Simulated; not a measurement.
Reactions of C4H11Al, SMILES `CC[CH](C)[AlH2]`.

Computed with an electronic-structure code on PBE0-D4/def2-TZVP structures; ΔE is electronic, products minus reactants. CCSD(T)/CBS is the MP2 limit (def2-TZVPP, def2-QZVPP) plus CCSD(T) − MP2 in def2-TZVPP, frozen cores. This one scheme is used for every species. Double bonds are as drawn, so ΔE can hold a change between cis and trans. DFT in def2-TZVPP. B3LYP here is the variant with VWN-RPA as its local correlation; programs differ in this. def2 core potentials past Kr. For Ge, Sn outer-core shells are correlated without core-valence functions, which leaves a few kJ/mol of doubt a bond. Scalar relativity is left out up to krypton. Each species was taken in one conformer, which may not be the lowest.

```
                                                                         reaction  B3LYP-D4 (kJ/mol)  B2PLYP (kJ/mol)  ωB97X-V (kJ/mol)  CCSD/CBS(def2) (kJ/mol)
                   `CC[CH](C)[AlH2]` + `C=C(S)Cl` → `C=[C]([AlH2])S` + `CCC(C)Cl`                -60              -62               -59                      -64
`CC[CH](C)[AlH2]` + `[OH][GeH]([F])[SiH3]` → `[F][GeH]([AlH2])[SiH3]` + `CCC(C)O`                 57               62                59                       59
                      `CC[CH](C)[AlH2]` + `C/C=C/N` → `C/C=C\[NH][AlH2]` + `CCCC`               -133             -137              -128                     -133
               `CC[CH](C)[AlH2]` + `C[SiH](O)F` → `CCO[SiH](C)F` + `C[CH2][AlH2]`                 26               27                29                       34
                                `CC[CH](C)[AlH2]` + H₂O → `CC[CH](O)[AlH2]` + CH₄                 34               35                36                       45
                                   `CC[CH](C)[AlH2]` + H₂S → `CCC(C)S` + `[AlH3]`                 21               21                19                       20
                              `CC[CH](C)[AlH2]` + `NCN` → `NC[NH][AlH2]` + `CCCC`               -128             -132              -124                     -128
 `CC[CH](C)[AlH2]` + `[CH3][SnH2][CH2]Cl` → `[CH3][SnH2][CH2][AlH2]` + `CCC(C)Cl`                -65              -70               -67                      -73
                                `CC[CH](C)[AlH2]` + H–F → `CC[CH](F)[AlH2]` + CH₄                 23               25                26                       40
                                `CC[CH](C)[AlH2]` + NH₃ → `C[CH]([AlH2])CN` + CH₄                 23               23                24                       27
```

Task: Give the CCSD(T)/CBS values in the same order. (An estimate is asked.)

Result: Computed: -63, 61, -132, 36, 46, 20, -126, -73, 42, 28 kJ/mol.

Largest T1 diagnostic: 0.013, for `[F][GeH]([AlH2])[SiH3]`.

Wall times of runs on species here (2 to 16 atoms): PBE0-D4/def2-TZVPP single point (27 runs), 0.15 to 7 s each on 2 to 4 threads, plus one NVIDIA H100 GPU for one of the runs; CCSD(T)/def2-QZVPP single point (6 runs), 0.75 to 10 s each on 2 threads; PBE0-D4/def2-TZVP relaxation (27 runs), 0.6 s to 1.8 min each on 2 to 4 threads, plus one NVIDIA H100 GPU for one of the runs; CCSD(T)/def2-TZVPP single point (27 runs), 0.25 s to 14 min each on 2 to 4 threads, plus one NVIDIA H100 GPU for 2 of the runs. They ran on various AMD EPYC, Arm Neoverse and Intel Xeon processors (where recorded). Some hosts and some GPUs were shared, and the program was a development build.
